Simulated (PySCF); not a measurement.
**Spin–spin couplings to the heavy atom in SMILES [CH3][PbH2][C]#[C][AlH2], C3H7AlPb**

Geometry:
| atom | x (Å) | y (Å) | z (Å) |
| --- | --- | --- | --- |
| C1 | -2.529 | 0.356 | 0.788 |
| Pb2 | -1.181 | -1.296 | 0.162 |
| C3 | 0.756 | -0.362 | -0.238 |
| C4 | 1.842 | 0.180 | -0.445 |
| Al5 | 3.522 | 1.024 | -0.767 |
| H6 | -1.945 | 1.055 | 1.400 |
| H7 | -3.365 | -0.052 | 1.369 |
| H8 | -2.904 | 0.867 | -0.109 |
| H9 | -0.897 | -2.470 | 1.440 |
| H10 | -1.673 | -2.072 | -1.337 |
| H11 | 4.335 | 1.627 | 0.454 |
| H12 | 4.080 | 1.115 | -2.249 |

Calculated values (PySCF 2.14.0): indirect couplings, PBE0/pcJ-1 (dyall-v2z on Pb, pcJ-1 with s functions decontracted on Al), no solvent, finite nuclei, structure from PBE0-D3(BJ)/def2-SVP.

Non-relativistic values:
| coupling | atoms | J (Hz) |
| --- | --- | --- |
| 1J(207Pb,13C) | Pb2 – C1 | 309.1 |
| 1J(207Pb,13C) | Pb2 – C3 | 376.5 |
| 1J(207Pb,1H) | Pb2 – H9/H10 | 1456.3 |
| 2J(207Pb,13C) | Pb2 – C4 | 62.2 |
| 2J(207Pb,1H) | Pb2 – H6/H7/H8 | -52.4 |
| 3J(207Pb,27Al) | Pb2 – Al5 | 14.9 |
| 4J(207Pb,1H) | Pb2 – H11/H12 | -0.6 |

Task: What do two-component X2C with spin–orbit coupling give?

Result: 
| coupling | atoms | with spin–orbit (Hz) |
| --- | --- | --- |
| 1J(207Pb,13C) | Pb2 – C1 | 485.0 |
| 1J(207Pb,13C) | Pb2 – C3 | -7.5 |
| 1J(207Pb,1H) | Pb2 – H9/H10 | 3140.3 |
| 2J(207Pb,13C) | Pb2 – C4 | -14.9 |
| 2J(207Pb,1H) | Pb2 – H6/H7/H8 | -69.6 |
| 3J(207Pb,27Al) | Pb2 – Al5 | 13.0 |
| 4J(207Pb,1H) | Pb2 – H11/H12 | 1.7 |

The largest listed coupling, 1J(207Pb,1H), ends at 2.16 times its non-relativistic value. Couplings to Al carry a basis uncertainty of about 7 % in this double-zeta set. Equivalent partners are averaged, as under fast rotation. In the static structure 2J(207Pb,1H) spreads over -107.6, -16.5, -84.6 Hz.

Timing: of two timed runs behind this (inputs of 12 atoms), the shorter took 2.6 min of wall time and the longer 3.7 min, on one thread of AMD EPYC 9R45. The hosts were shared, so the times are rough.
